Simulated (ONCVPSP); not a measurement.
**LDA (Perdew-Wang 92) ONCV dataset for Au, scalar-relativistic all-electron reference.**

gold (Au), optimised norm-conserving Vanderbilt (ONCV), made with ONCVPSP 4.0.1 (LDA (Perdew-Wang 92), scalar-relativistic). Core [Xe] 4f14, reference 5d10 6s1. Waves: 6s: rc 2.40 bohr, ncon 3, nbas 7, qcut 2.8 1/bohr, 1 projector; p scattering state at 0.24 Ha: rc 2.60 bohr, ncon 3, nbas 7, qcut 2.9 1/bohr, 2 projectors, debl 3.4 Ha; 5d: rc 2.00 bohr, ncon 3, nbas 8, qcut 7.8 1/bohr, 3 projectors, debl 1.7 Ha. Local part: polynomial inside 1.90 bohr (lpopt 5, dvloc0 0 Ha). Core correction: Teter function, fcfact 2.25, rcfact 1.4.

In the p channel the program set the typed energies aside and used 0.050, 3.450 Ha.

All-electron outer shells of the reference configuration (LDA (PZ), scalar-relativistic, ld1.x):

```json
{"shell": "5p", "level (eV)": "-60.06", "outermost node (bohr)": "0.52", "outermost maximum (bohr)": "0.96"}
{"shell": "5d", "level (eV)": "-7.12", "outermost node (bohr)": "0.56", "outermost maximum (bohr)": "1.21"}
{"shell": "6s", "level (eV)": "-6.09", "outermost node (bohr)": "1.11", "outermost maximum (bohr)": "2.32"}
```

Problem. Estimate the cutoffs (Ha) at which the residual kinetic energy of the hardest occupied pseudo-wave falls to 1 and 0.1 mHa per electron.

Solution. 19 Ha and 23 Ha.

Problem. What does a ghost test show?

Solution. Ghosts flagged at negative energy: s at -20.4 eV; GHOST(+) flagged for p at 102.8 eV. A true bound ghost makes a file unfit for plane-wave use.

Problem. Which valence shell sets the plane-wave cutoff?

Solution. 5d: 19 Ha for 1 mHa per electron, against 4 Ha for 6s.

Its largest configuration-test error is -6.1 meV (5d10 6s0). 2 of 4 tests not solved or not reliable.

Timing: the ONCVPSP run behind this needed 3.3 s of wall time on one thread (processor not recorded).
